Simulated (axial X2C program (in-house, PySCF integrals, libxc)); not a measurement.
# Photoelectron levels of McH by EOM-IP-CCSD

Computed with an in-house all-electron X2C program for linear molecules (integrals from PySCF): two-component X2C with atomic mean-field Coulomb and Gaunt terms, Gaussian nuclei, basis Mc dyall-cv3z, H dyall-v3z with contracted cores.

R = 2.384 Å (1.150 times 2.073 Å, the PBE0 minimum at charge 0 for the lowest determinant).

Vertical ionisation energies of McH to the states of McH⁺:

```json
{"Ω of McH⁺": "1/2", "vertical IE (eV)": "7.200", "above lowest (cm⁻¹)": "0", "ionised spinor": "63% H sσ, 16% Mc pπ, 15% Mc pσ", "one-hole weight": "0.89"}
{"Ω of McH⁺": "1/2", "vertical IE (eV)": "12.278", "above lowest (cm⁻¹)": "40960", "ionised spinor": "68% Mc pπ, 28% Mc pσ", "one-hole weight": "0.92"}
```

This point took 11 s on 1 thread of AMD EPYC 7B13 (Zen 3) (shared host).

Reference electrons by ω block (each with its −ω partner): 1/2: 31, 3/2: 17, 5/2: 8, 7/2: 2. 16 electrons of McH correlated (inner shells frozen), 94 natural virtual spinors (a truncated set); levels can be off by some tenths of an eV. Roots sought by Ω: (1/2: 4, 3/2: 3, 5/2: 1); rows need 60 % one-particle weight and stop where some Ω has no more roots. Missing are any skipped roots, higher Ω and states of a further excitation; these come out far too high here and may in truth be low or lowest. T1 of the reference 0.015 (Lee–Taylor). Number of frozen shells: Mc 6 s, 5 p, 3 d, 2 f; H none. Large amplitudes in the reference (orbital relaxation or multireference character) lower the reliability.
